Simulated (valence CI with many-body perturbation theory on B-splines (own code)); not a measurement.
Energy levels of Ra80+

Method: valence CI with perturbative core correlation (CI+MBPT): six valence electrons over a frozen Dirac-Fock core [He], a basis of 9 s, 9 p, 8 d, 6 f, 3 g, 1 h functions for each j, with the one-electron correlation potential Σ1, the two-electron term Σ2, the three-electron term Σ3, Breit, model QED; selected CI, second order for the rest, scaled by the run's own slope (own B-spline code, finite nucleus).

The last digits are not significant, and no measured levels were compared; by estimate large intervals hold to a few tenths of a per cent, small ones and those within an open d or f shell to about a per cent. Among the levels kept, up to 1900 cm⁻¹ of a level comes from second order outside the variational space, and about a tenth of that is noise between levels of different J, which matters for small intervals.

Levels 1 to 45 of 50, with energies above the lowest level, (2s^2 2p1/2^2 2p3/2^2) J=2. "Leading %" is the weight of the configuration and term that name the level; weights of strongly mixed levels are sums over their largest components and can fall short, and the name can then belong to a minority configuration. In the jj column 3d3/2^4 stands for four electrons in 3d with j = 3/2. Lifetimes count E1, E2, E3, M1 and M2 decay at the calculated energies, and are blank where another channel may lead or the interval is too uncertain; long ones can be off by a factor of two.

```
No.  Configuration  Term  J  E (Ry)  Leading %  Lifetime      g                        Leading jj
  1         2s²2p⁴    ³P  2     0.0         67            1.286      2s^2 2p1/2^2 2p3/2^2 (100 %)
  2         2s²2p⁴    ¹S  0     5.8         66   6.58 ms             2s^2 2p1/2^2 2p3/2^2 (100 %)
  3         2s²2p⁴    ³P  1   233.2        100   3.09 ps  1.456        2s^2 2p1/2 2p3/2^3 (100 %)
  4         2s²2p⁴    ¹D  2   234.5         67   6.95 ps  1.106        2s^2 2p1/2 2p3/2^3 (100 %)
  5          2s2p⁵   ³P°  2   272.9        100   17.6 fs  1.445        2s 2p1/2^2 2p3/2^3 (100 %)
  6          2s2p⁵   ¹P°  1   280.9         64   7.21 fs  1.131        2s 2p1/2^2 2p3/2^3 (100 %)
  7         2s²2p⁴    ³P  0   470.9         66    996 fs                     2s^2 2p3/2^4 (100 %)
  8          2s2p⁵   ³P°  0   507.4        100   8.78 fs                 2s 2p1/2 2p3/2^4 (100 %)
  9          2s2p⁵   ³P°  1   510.5         64   8.38 fs  1.250          2s 2p1/2 2p3/2^4 (100 %)
 10            2p⁶    ¹S  0   557.1        100   4.36 fs                  2p1/2^2 2p3/2^4 (100 %)
 11       2s²2p³3s   ³P°  2   897.3         49   3.56 fs  1.462     2s^2 2p1/2^2 2p3/2 3s (100 %)
 12       2s²2p³3s   ¹P°  1   898.1         33   1.53 fs  1.117     2s^2 2p1/2^2 2p3/2 3s (100 %)
 13       2s²2p³3p    ³P  1   909.3         33    233 fs  1.448  2s^2 2p1/2^2 2p3/2 3p1/2 (100 %)
 14       2s²2p³3p    ³D  2   909.3         26    144 fs  1.129  2s^2 2p1/2^2 2p3/2 3p1/2 (100 %)
 15       2s²2p³3p    ³D  3   976.3         51   84.0 fs  1.301  2s^2 2p1/2^2 2p3/2 3p3/2 (100 %)
 16       2s²2p³3p    ³P  1   976.4         34   84.7 fs  1.308  2s^2 2p1/2^2 2p3/2 3p3/2 (100 %)
 17       2s²2p³3p    ³P  2   979.1         46   87.9 fs  1.298  2s^2 2p1/2^2 2p3/2 3p3/2 (100 %)
 18       2s²2p³3p    ³P  0   981.6         68   53.2 fs         2s^2 2p1/2^2 2p3/2 3p3/2 (100 %)
 19       2s²2p³3d   ³D°  2   987.3         33   2.99 fs  1.022  2s^2 2p1/2^2 2p3/2 3d3/2 (100 %)
 20       2s²2p³3d   ³F°  3   988.0         27   8.88 fs  1.044  2s^2 2p1/2^2 2p3/2 3d3/2 (100 %)
 21       2s²2p³3d   ³D°  1   988.4         36   1.17 fs  1.047  2s^2 2p1/2^2 2p3/2 3d3/2 (100 %)
 22       2s²2p³3d   ³P°  0   988.9         66    159 fs         2s^2 2p1/2^2 2p3/2 3d3/2 (100 %)
 23       2s²2p³3d   ³F°  4  1003.2         52   1.62 ps  1.222  2s^2 2p1/2^2 2p3/2 3d5/2 (100 %)
 24       2s²2p³3d   ³D°  2  1004.3         34    471 as  1.202  2s^2 2p1/2^2 2p3/2 3d5/2 (100 %)
 25       2s²2p³3d   ³D°  3  1005.6         49    210 as  1.201  2s^2 2p1/2^2 2p3/2 3d5/2 (100 %)
 26       2s²2p³3d   ³D°  1  1006.9         31    311 as  1.087  2s^2 2p1/2^2 2p3/2 3d5/2 (100 %)
 27       2s²2p³3s   ⁵S°  2  1129.4         55   6.71 fs  1.564     2s^2 2p1/2 2p3/2^2 3s (100 %)
 28       2s²2p³3s   ³S°  1  1130.6         56   1.48 fs  1.282     2s^2 2p1/2 2p3/2^2 3s (100 %)
 29       2s²2p³3s   ³D°  3  1131.2        100   5.15 fs  1.282     2s^2 2p1/2 2p3/2^2 3s (100 %)
 30       2s²2p³3s   ¹D°  2  1132.0         67   1.61 fs  1.000     2s^2 2p1/2 2p3/2^2 3s (100 %)
 31       2s²2p³3s   ³P°  0  1136.6        100   3.48 fs            2s^2 2p1/2 2p3/2^2 3s (100 %)
 32       2s²2p³3s   ³P°  1  1136.8         67   2.59 fs  1.282     2s^2 2p1/2 2p3/2^2 3s (100 %)
 33       2s²2p³3p    ⁵P  1  1141.0         46    408 fs  1.619  2s^2 2p1/2 2p3/2^2 3p1/2 (100 %)
 34       2s²2p³3p    ³F  2  1141.6         34    242 fs  1.176  2s^2 2p1/2 2p3/2^2 3p1/2 (100 %)
 35       2s²2p³3p    ³F  3  1142.7         44    181 fs  1.061  2s^2 2p1/2 2p3/2^2 3p1/2 (100 %)
 36       2s²2p³3p    ³P  2  1147.0         49    141 fs  1.280  2s^2 2p1/2 2p3/2^2 3p1/2 (100 %)
 37       2s²2p³3p    ³D  1  1147.9         74    220 fs  0.613  2s^2 2p1/2 2p3/2^2 3p1/2 (100 %)
 38       2s²2p³3p    ³P  0  1152.8         66    143 fs         2s^2 2p1/2 2p3/2^2 3p1/2 (100 %)
 39        2s2p⁴3s    ⁵P  3  1163.7         68   8.96 fs  1.511     2s 2p1/2^2 2p3/2^2 3s (100 %)
 40        2s2p⁴3s    ³P  2  1166.6         58   1.73 fs  1.345     2s 2p1/2^2 2p3/2^2 3s (100 %)
 41        2s2p⁴3s    ³S  1  1174.1         66   2.88 fs  1.960     2s 2p1/2^2 2p3/2^2 3s (100 %)
 42        2s2p⁴3s    ¹P  1  1174.8         35   1.44 fs  0.950     2s 2p1/2^2 2p3/2^2 3s (100 %)
 43        2s2p⁴3s    ³P  2  1175.5         58   4.80 fs  1.339     2s 2p1/2^2 2p3/2^2 3s (100 %)
 44        2s2p⁴3p   ³D°  3  1176.3         41    918 as  1.290  2s 2p1/2^2 2p3/2^2 3p1/2 (100 %)
 45        2s2p⁴3p   ⁵P°  2  1176.3         29   2.20 fs  1.552  2s 2p1/2^2 2p3/2^2 3p1/2 (100 %)
```

The ionisation energy to 2s²2p³ ²P°3/2 of the next ion comes out as 23753 eV (NIST: 23750 ± 150 eV (theoretical)). All 50 levels together are meant to be complete up to 1192.9 Ry.

Timing: the calculation behind this took 4.8 min of wall time on one thread of Intel Xeon at 2.3 GHz. The host was shared, so the time is rough.
